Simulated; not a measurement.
Program: an electronic-structure code. Geometries: PBE0-D4/def2-TZVP. ΔE: electronic, gas phase. CCSD(T)/CBS is the MP2 limit (def2-TZVPP, def2-QZVPP) plus CCSD(T) − MP2 in def2-TZVPP, frozen cores. This one scheme is used for every species. DFT in def2-TZVPP. B3LYP here is the variant with VWN-RPA as its local correlation; programs differ in this. Each species was taken in one conformer, which may not be the lowest.

`C[SiH2]N[SiH2]F` + SiH₄ → `F[SiH2]N[SiH2][SiH3]` + CH₄  (formal exchange of groups at the Si–C bond)

| level | ΔE (kJ/mol) |
| --- | --- |
| PBE-D4 | -10.0 |
| B3LYP-D4 | -0.3 |
| ωB97X-V | 2.9 |
| ωB97M-V | 8.7 |

Problem. What does CCSD(T)/CBS give? (An estimate is asked.)

Solution. Computed: +3.5 kJ/mol. The listed levels differ from it by -13.5, -3.8, -0.6, 5.2 kJ/mol.

Largest T1 diagnostic among the species: 0.012.

In def2-TZVPP, CCSD(T) changes the Hartree–Fock value by −8.1 kJ/mol (the triples alone add −1.4 kJ/mol) and MP2 changes it by −3.0 kJ/mol. From PBE to PBE0 (25 % exact exchange), in def2-TZVPP and without D4, ΔE moves by +4.1 kJ/mol.

CCSD(T)/CBS has its own doubt, a few kJ/mol and more with outer-core shells, so smaller differences from it don't rank the levels.

Wall-clock times of runs on species here (5 to 13 atoms): B97M-V/def2-TZVPP single point (2 runs), 1 to 2 s each on 2 threads; CCSD(T)/def2-TZVPP single point (4 runs), 0.55 s to 4.8 min each on 2 to 4 threads. They ran on Arm Neoverse V1 or Arm Neoverse V2 (where recorded). Some hosts were shared with other jobs. The program was a development build.
